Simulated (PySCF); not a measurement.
Static response to an electric field

Compound: C5H7PSi.
Cartesian coordinates in Å at the GFN2-xTB, normal-mode sample at 300 K level; atoms count from 1:
```
atom  x, y, z in Å
C1     3.8074    0.3961   -0.7482
C2     2.8685    0.5796    0.0077
P3     1.9865    0.9537    1.4621
C4     0.5285    0.5806    0.8234
C5    -0.7035    0.2391    0.5645
C6    -1.5566    1.0939   -0.3110
Si7   -1.3135   -1.5875    0.9904
H8     4.4796    0.0306   -1.4975
H9    -1.1876    2.1334   -0.3296
H10   -2.7567    1.0398   -0.1441
H11   -1.5065    0.6688   -1.3671
H12   -1.6506   -2.0641   -0.3720
H13   -2.3775   -1.3186    2.0084
H14   -0.3391   -2.5024    1.5447
```

Level: wB97X-D/def2-SVPD (PySCF), static field, nuclei fixed, core orbitals frozen in the response. The polarisability tensor in these axes (au):

```
x   176.43  17.55  -6.38
y    17.55  97.44   0.36
z    -6.38   0.36  98.90
```

Problem. Diagonalise the tensor; give its mean and Δα, where Δα² is half the sum of the squared differences of the eigenvalues.

Solution. Principal values 93.19, 98.97 and 180.62 au; mean 124.26 au = 18.41 Å³ = 20.49 × 10⁻⁴⁰ C²·m²/J; Δα = 84.69 au (68 % of the mean).

Problem. What is the dipole moment, and where does it point?

Solution. (-1.58, -1.05, -0.86) D, 2.09 D in size, pointing from the negative to the positive side. Measured along this direction, the outermost atoms are H8 and C1 at the negative end and H12 at the positive end.

Problem. Find the Langevin capture rate constant for O2+ (31.990 u) meeting this molecule (126.005 u), k = 2.342 × 10⁻⁹ cm³/s × √(α in Å³ / reduced mass in u).

Solution. The reduced mass is 25.51 u, so k = 1.99 × 10⁻⁹ cm³/s. The formula leaves out the permanent dipole, which adds to the capture rate.

Problem. What depolarisation ratio follows for Rayleigh scattering of linearly polarised light, taking the static tensor?

Solution. ρ = 3Δα²/(45ᾱ² + 4Δα²) = 21515.9/(694812 + 28687.8) = 0.0297.

Problem. What would n − 1 = 2πNα be for an ideal gas of these molecules at 500 K and 1 atm, electronic part alone?

Solution. N = p/kT = 1.4678 × 10¹⁹ cm⁻³, so n − 1 = 2π × N × 18.41 × 10⁻²⁴ cm³ = 1698 × 10⁻⁶ at long wavelengths, for an ideal gas.

The geometry is no minimum: it is one classical normal-mode sample at 300 K about the GFN2-xTB minimum, 0.57 eV above it at that level.

The run behind these numbers computed excited states as well. On one thread, Arm Neoverse V2 (shared host), this took 26 s wall.
